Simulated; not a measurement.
Reactions of AlFH$_{4}$Si (`F[SiH2][AlH2]`).

Gas-phase electronic energies from the program, PBE0-D4/def2-TZVP geometries. CBS: MP2 limit from def2 TZ/QZ plus the TZ coupled-cluster correction, frozen cores. This one scheme is used for every species. DFT in def2-TZVPP. For Ga, Ge outer-core shells are correlated without core-valence functions, which leaves a few kJ/mol of doubt a bond. Scalar relativity is left out up to krypton. One conformer a species, not always the lowest. Close contacts that the SMILES don't draw, and that count in the energies: S···Al 2.53 Å in `F[SiH]([AlH2])S`.

```tsv
reaction	ωB97M-V (eV)	CCSD(T)/CBS(def2) (eV)
`F[SiH2][AlH2]` + `OBS` → `F[SiH2]OBS` + `[AlH3]`	-1.26	-1.22
`F[SiH2][AlH2]` + H₂O → `O[SiH2][AlH2]` + H–F	0.45	0.44
`F[SiH2][AlH2]` + `F[C@H]1C[C@@H]1[GeH3]` → `F[SiH]([AlH2])[GeH3]` + `FC1CC1`	-0.32	-0.29
`F[SiH2][AlH2]` + NH₃ → `N[SiH2][AlH2]` + H–F	0.87	0.84
`F[SiH2][AlH2]` + `C[Si](O)([SiH3])S` → `F[SiH]([AlH2])S` + `C[SiH](O)[SiH3]`	-0.02	0.05
`F[SiH2][AlH2]` + `[AlH2][O][GaH2]` → `[AlH2][O][SiH2][AlH2]` + `[F][GaH2]`	0.03	0.07
`F[SiH2][AlH2]` + `[CH3][AlH][NH][SiH2]Cl` → `[CH3][AlH][NH][AlH2]` + `F[SiH2][SiH2]Cl`	-0.30	-0.29
`F[SiH2][AlH2]` → `[F][AlH2]` + `[SiH2]`	1.60	1.68
`F[SiH2][AlH2]` + `[SH][Ge][Cl]` → `F[SiH2][AlH][Cl]` + `[SH][GeH]`	-0.43	-0.46
`F[SiH2][AlH2]` + `O[SiH](F)F` → `F[SiH2]O[SiH](F)F` + `[AlH3]`	-1.44	-1.41
```

Largest T1 diagnostic: 0.015, for `[AlH2][O][GaH2]`.

Wall times of runs on species here (2 to 13 atoms): PBE0-D4/def2-TZVPP single point (28 runs), 0.15 to 5.5 s each; PBE0-D4/def2-TZVP vibrational analysis (23 runs), 0.8 s to 3.6 min each. They ran on 2 to 4 threads of various AMD EPYC, Arm Neoverse and Intel Xeon processors (where recorded). Some hosts were shared with other jobs. The program was a development build.
